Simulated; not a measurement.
Initial-state core-level shifts of the seaborgium ion Sg2+ when its valence configuration changes from [Rn] 5f14 6d3 7s1. All-electron calculation, scalar-relativistic Kohn-Sham, LDA (Slater exchange, Perdew-Wang correlation), spin-polarised, spherical densities, finite nucleus; open shells are filled with parallel spins first (spin-orbit coupling, left out, can overturn this in heavy ions); Fermi nuclear charge, rms radius 5.97 fm (estimated from 0.836 A^(1/3) + 0.57 fm). Program: a radial shooting solver on a logarithmic mesh with Libxc functionals. Shifts are changes of the shell-averaged eigenvalues in eV (positive: less bound); the change of the density at the nucleus, which sets a Mossbauer isomer shift, is in e/bohr^3, on a base of 2.33e+07.

valence                    2s       4s       4d       5d  density at nucleus
5f13 6d4 7s1           -7.512   -7.925   -7.872   -6.877                +440
5f14 6d2 7s2           -2.138   -2.089   -2.090   -2.090               +1025
5f13 6d3 7s1 7p1      -11.573  -11.935  -11.882  -10.872                +533
5f13.5 6d3 7s1 7p0.5   -5.731   -5.912   -5.887   -5.405                +260
5f14 6d1 7s2 7p1       -6.231   -6.122   -6.123   -6.113               +1218
5f14 6d2.5 7s1.5       -1.068   -1.044   -1.045   -1.045                +500
5f14 6d3 7p1           -1.906   -1.910   -1.909   -1.902                -976
5f13 6d2 7s2 7p1      -13.993  -14.286  -14.232  -13.204               +1713
5f14 6d2 7s1 7p1       -3.947   -3.900   -3.901   -3.898                 +85

Run times: 10 timed runs behind this needed 0.44 to 0.48 s of wall time each (median 0.46 s), on one thread (processor not recorded).
